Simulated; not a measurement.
Fl, 114 electrons, occupied as [Rn] 5f14 6d10 7s2 7p2 (a chosen configuration; the ground configuration is not known).

All-electron calculation, scalar-relativistic Kohn-Sham, MS2 meta-GGA, spin-polarised, spherical densities, finite nucleus; open shells are filled with parallel spins first (spin-orbit coupling, left out, can overturn this in heavy ions); meta-GGA in the generalised Kohn-Sham scheme; Fermi nuclear charge, rms radius 6.1 fm (estimated from 0.836 A^(1/3) + 0.57 fm). Program: a radial shooting solver on a logarithmic mesh with Libxc functionals.

Energy parts (hartree):
| part | energy |
|---|---|
| total | -49230.5459 |
| kinetic | 66236.4213 |
| electron-nucleus | -132167.5694 |
| Hartree | 17403.6405 |
| exchange-correlation | -703.0383 |

Orbitals (lengths in bohr, moments of r in powers of bohr; r(max) is where P^2 peaks; r(90%) holds 90 % of the orbital's charge):
| orbital | occ. | eigenvalue (hartree) | r(90%) | r(max) |
|---|---|---|---|---|
| 1s up | 1 | -7420.703 | 0.0181 | 0.005002 |
| 1s down | 1 | -7420.702 | 0.0181 | 0.005002 |
| 2s up | 1 | -1525.173 | 0.0631 | 0.03305 |
| 2s down | 1 | -1525.173 | 0.0631 | 0.03305 |
| 2p up | 3 | -1129.983 | 0.0669 | 0.03107 |
| 2p down | 3 | -1129.982 | 0.0669 | 0.03107 |
| 3s up | 1 | -410.8131 | 0.154 | 0.09610 |
| 3s down | 1 | -410.8126 | 0.154 | 0.09610 |
| 3p up | 3 | -305.6179 | 0.172 | 0.1054 |
| 3p down | 3 | -305.6176 | 0.172 | 0.1054 |
| 3d up | 5 | -244.1446 | 0.164 | 0.08760 |
| 3d down | 5 | -244.1443 | 0.164 | 0.08760 |
| 4s up | 1 | -118.5971 | 0.317 | 0.2134 |
| 4s down | 1 | -118.5968 | 0.317 | 0.2134 |
| 4p up | 3 | -84.59160 | 0.361 | 0.2404 |
| 4p down | 3 | -84.59132 | 0.361 | 0.2404 |
| 4d up | 5 | -61.17628 | 0.381 | 0.2434 |
| 4d down | 5 | -61.17600 | 0.381 | 0.2434 |
| 4f up | 7 | -39.80854 | 0.373 | 0.2050 |
| 4f down | 7 | -39.80825 | 0.373 | 0.2050 |
| 5s up | 1 | -31.31781 | 0.614 | 0.4244 |
| 5s down | 1 | -31.31780 | 0.614 | 0.4244 |
| 5p up | 3 | -20.00459 | 0.718 | 0.4888 |
| 5p down | 3 | -20.00493 | 0.718 | 0.4888 |
| 5d up | 5 | -11.42219 | 0.822 | 0.5367 |
| 5d down | 5 | -11.42219 | 0.821 | 0.5367 |
| 5f up | 7 | -3.61588 | 1.01 | 0.5880 |
| 5f down | 7 | -3.61512 | 1.01 | 0.5880 |
| 6s up | 1 | -5.94830 | 1.24 | 0.8356 |
| 6s down | 1 | -5.94748 | 1.24 | 0.8356 |
| 6p up | 3 | -2.84616 | 1.57 | 1.016 |
| 6p down | 3 | -2.84669 | 1.57 | 1.016 |
| 6d up | 5 | -0.63180 | 2.32 | 1.295 |
| 6d down | 5 | -0.62459 | 2.28 | 1.292 |
| 7s up | 1 | -0.57525 | 3.18 | 1.896 |
| 7s down | 1 | -0.54826 | 3.12 | 1.880 |
| 7p up | 2 | -0.13407 | 5.36 | 2.851 |
| 7p down | 0 | -0.08586 | 5.36 | 2.793 |

The highest occupied level is 7p up at -3.648 eV. Summed over all electrons, <r^2> = 92.73 bohr^2, which gives a Langevin (diamagnetic) susceptibility term of -73.4 x 10^-6 cm^3/mol.

Time and hardware: the run behind this took 0.46 s of wall time on one thread (processor not recorded).
